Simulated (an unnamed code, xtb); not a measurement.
**Relative energy of two isomers of C4H3F5**

Structure a is `FC(F)/C=C/C(F)(F)F`, a singlet and structure b is `FC(F)=CCC(F)(F)F`, a singlet. Both are isolated molecules in the gas phase, relaxed with PBE-D3(BJ)/def2-SVP; each stands in its lowest conformer found.

Quicker runs give these differences E(b) − E(a): GFN2-xTB −0.292 eV; HF/STO-3G −0.495 eV (at GFN2-xTB geometries); r2SCAN-D4/def2-SVP −0.162 eV (at GFN2-xTB geometries).

Question: Estimate E(b) − E(a) at the level CCSD(T)/def2-SVP + ΔMP2/def2-TZVPP.

Answer: Too close to call at this level: CCSD(T)/def2-SVP + ΔMP2/def2-TZVPP gives E(b) − E(a) = −0.006 eV.

How the difference moves with the method:

| level | geometry | E(b) − E(a) (eV) | departure from the last row (eV) | job, with rough time for the two |
| --- | --- | --- | --- | --- |
| GFN2-xTB | GFN2-xTB | −0.292 | −0.286 | optimisation |
| HF/STO-3G | GFN2-xTB | −0.495 | −0.489 | single point, 0.38 s |
| r2SCAN-D4/def2-SVP | GFN2-xTB | −0.162 | −0.156 | single point, 3.5 s |
| PBE-D3(BJ)/def2-SVP | PBE-D3(BJ)/def2-SVP | −0.197 | −0.191 | optimisation, 18 s |
| HF/def2-SVP | PBE-D3(BJ)/def2-SVP | +0.047 | +0.053 | part of the CCSD(T) run |
| MP2/def2-SVP | PBE-D3(BJ)/def2-SVP | −0.097 | −0.091 | part of the CCSD(T) run |
| CCSD(T)/def2-SVP | PBE-D3(BJ)/def2-SVP | −0.055 | −0.049 | single point |
| CCSD(T)/def2-SVP + ΔMP2/def2-TZVPP | PBE-D3(BJ)/def2-SVP | −0.006 |  | single point, 2 min |

As drawn, both hold the same kinds of bond in the same numbers.

The largest departure from CCSD(T)/def2-SVP + ΔMP2/def2-TZVPP is that of HF/STO-3G, 0.489 eV. The last row adds to CCSD(T) the change of the MP2 difference between the two basis sets, here +0.049 eV.

With thermal terms from frequencies at re-optimised GFN2-xTB minima (ideal gas, soft modes damped towards free rotors, one conformer each, 298.15 K, 1 atm): on the last row, ΔE + ΔZPE = +0.015, ΔH = +0.012, ΔG = +0.026 eV.

The correlated steps freeze 9 core orbitals. Codes used: unnamed code, xtb 6.7.1; the last row on 4 threads of Arm Neoverse V1 on a shared host.

Wall-clock times with 12 atoms in the input: unnamed code (10 runs), 0.18 to 50 s each. They ran on 4 threads of Arm Neoverse V1. The times give a sense of scale. The machines were shared with other jobs. The unnamed code was a development build.
